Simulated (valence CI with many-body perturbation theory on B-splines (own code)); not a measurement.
**Which ion has this spectrum?**

A relativistic CI+MBPT calculation for an atom or ion with 83 electrons gives these levels (cm⁻¹):

```tsv
J	Parity	E	g
3/2	odd	0.0	1.49
3/2	odd	30368	1.37
5/2	odd	37092	1.20
1/2	odd	47018	0.67
3/2	odd	78355	1.27
3/2	even	118951	0.80
5/2	even	122148	1.40
1/2	even	126786	2.07
5/2	even	133005	1.30
3/2	even	141854	1.18
1/2	even	143490	2.35
5/2	even	151583	0.96
1/2	even	152370	0.31
3/2	even	152398	1.06
```

The energies are calculated, with errors of perhaps 300 cm⁻¹, more in some levels.

Question: Which is it?
A. Ra5+
B. Fr4+
C. At2+
D. Rn3+

Answer: D. Rn3+, ground level (6s^2 6p1/2^2 6p3/2) J=3/2.

Time and hardware: the run behind this took 15 min (wall time) on one thread of Intel Xeon at 2.3 GHz. The host was shared with other jobs.
